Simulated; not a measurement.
Reactions of C$_{2}$H$_{10}$GeOSi, SMILES `C[O][GeH]([CH3])[SiH3]`.

Computed with an electronic-structure code on PBE0-D4/def2-TZVP structures; ΔE is electronic, products minus reactants. CCSD(T)/CBS is the MP2 limit (def2-TZVPP, def2-QZVPP) plus CCSD(T) − MP2 in def2-TZVPP, frozen cores. This one scheme is used for every species. DFT in def2-TZVPP. B3LYP here is the variant with VWN-RPA as its local correlation; programs differ in this. def2 core potentials past Kr. For Br, Ga, Ge, In outer-core shells are correlated without core-valence functions, which leaves a few kJ/mol of doubt a bond. Scalar relativity is left out up to krypton. One conformer a species, not always the lowest.

| reaction | B3LYP-D4 (kJ/mol) | MP2/CBS(def2) (kJ/mol) | CCSD(T)/CBS(def2) (kJ/mol) |
| --- | --- | --- | --- |
| `C[O][GeH]([CH3])[SiH3]` + `OBF` → `FBO[SiH3]` + `C[O][GeH2][CH3]` | -69 | -76 | -71 |
| `C[O][GeH]([CH3])[SiH3]` + `[CH3][Al]([OH])[OH]` → `[CH3][Al]([OH])[O][SiH3]` + `C[O][GeH2][CH3]` | -97 | -102 | -98 |
| `C[O][GeH]([CH3])[SiH3]` + `[Cl][AlH][Cl]` → `[SiH3][Al]([Cl])[Cl]` + `C[O][GeH2][CH3]` | 3 | 5 | 2 |
| `C[O][GeH]([CH3])[SiH3]` + `N=C([SiH3])S` → `N=C([SiH3])S[SiH3]` + `C[O][GeH2][CH3]` | -33 | -43 | -36 |
| `C[O][GeH]([CH3])[SiH3]` + `[OH][Ga]([OH])[Br]` → `[OH][Ga]([Br])[O][SiH3]` + `C[O][GeH2][CH3]` | -84 | -90 | -86 |
| `C[O][GeH]([CH3])[SiH3]` + `[OH][In]([SH])[O][SiH3]` → `[SiH3][O][In]([SH])[O][SiH3]` + `C[O][GeH2][CH3]` | -85 | -93 | -88 |

Largest T1 diagnostic: 0.016, for `[OH][In]([SH])[O][SiH3]`.

Wall times of runs on species here (4 to 15 atoms): PBE0-D4/def2-TZVPP single point (14 runs), 0.9 to 13 s each on 2 to 4 threads, plus one NVIDIA H100 GPU for one of the runs; PBE0-D4/def2-TZVP vibrational analysis (12 runs), 11 s to 4.6 min each on 2 to 4 threads, plus one NVIDIA H100 GPU for 2 of the runs. They ran on various AMD EPYC, Arm Neoverse and Intel Xeon processors (where recorded). Some hosts and some GPUs were shared, and the program was a development build.
